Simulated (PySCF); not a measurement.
Isomers of C6H5NO2, mass 123.032 u with the commonest isotopes. Level of theory: PBE0-D3(BJ)/def2-SVP geometry optimisation, gas phase in PySCF 2.14.0. One conformer each, none proved a minimum here; rigid rotors.

Question: Order these by rotational constant A, largest first.
A. `[O:1]=[CH:2][O:3][c:4]1[cH:5][cH:6][cH:7][cH:8][n:9]1` with O1–C2–O3–C4 0°, C2–O3–C4–C5 4°
B. `[O:1]=[C:2]([OH:3])[c:4]1[cH:5][cH:6][n:7][cH:8][cH:9]1` with O1–C2–O3–H 0°, O1–C2–C4–C5 177°
C. `[N:1]#[C:2][C:3]1=[CH:4][CH2:5][C@@H:6]1[O:7][CH:8]=[O:9]` with C5–C6–O7–C8 132°, C6–O7–C8–O9 -1°

Answer: A (4411 MHz), B (4053 MHz), C (2371 MHz).

Question: Order these by rotational constant C, largest first.
A. nitrobenzene (`O=[N+](c1ccccc1)[O-]`)
B. `[O:1]=[C:2]([OH:3])[c:4]1[cH:5][cH:6][n:7][cH:8][cH:9]1` with O1–C2–O3–H 0°, O1–C2–C4–C5 177°
C. `[N:1]#[C:2][C:3]1=[CH:4][CH2:5][C@@H:6]1[O:7][CH:8]=[O:9]` with C5–C6–O7–C8 132°, C6–O7–C8–O9 -1°

Answer: A (977.8 MHz), B (940.7 MHz), C (906.5 MHz).

Question: Order these by rotational constant B, largest first.
A. `[O:1]=[C:2]([OH:3])[c:4]1[cH:5][cH:6][n:7][cH:8][cH:9]1` with O1–C2–O3–H 0°, O1–C2–C4–C5 177°
B. `[N:1]#[C:2][C:3]1=[CH:4][CH2:5][C@@H:6]1[O:7][CH:8]=[O:9]` with C5–C6–O7–C8 132°, C6–O7–C8–O9 -1°
C. `[O:1]=[CH:2][O:3][c:4]1[cH:5][cH:6][cH:7][n:8][cH:9]1` with O1–C2–O3–C4 2°, C2–O3–C4–C5 -8°
D. `[O:1]=[CH:2][O:3][c:4]1[cH:5][cH:6][cH:7][cH:8][n:9]1` with O1–C2–O3–C4 0°, C2–O3–C4–C5 4°

Answer: B (1279 MHz), A (1225 MHz), D (1200 MHz), C (1174 MHz).

| SMILES | point group | Ia (u·Å²) | Ib (u·Å²) | Ic (u·Å²) | κ | μa (D) | μb (D) | μc (D) |
| --- | --- | --- | --- | --- | --- | --- | --- | --- |
| N#CC1=CC[C@@H]1OC=O | C1 | 213.19 | 395.10 | 557.50 | -0.49 | 0.70 | 4.46 | 0.84 |
| O=C(O)c1ccncc1 | near Cs | 124.70 | 412.63 | 537.22 | -0.82 | 1.36 | 1.41 | 0.04 |
| O=[N+]([O-])c1ccccc1 | C2v | 126.41 | 390.45 | 516.84 | -0.79 | 4.40 | 0.00 | 0.00 |
| O=COc1ccccn1 | near Cs | 114.58 | 421.29 | 535.61 | -0.85 | 1.47 | 0.76 | 0.09 |
| O=COc1cccnc1 | near Cs | 113.89 | 430.60 | 543.75 | -0.86 | 0.73 | 0.18 | 0.18 |

Cost: 5 timed runs behind this (PBE0-D3(BJ)/def2-SVP geometry optimisation; inputs of 14 atoms) took 70 s to 3.2 min of wall time each (median 1.7 min), on one thread of Arm Neoverse V1 (where recorded). Some hosts were shared with other jobs, which can slow a run.
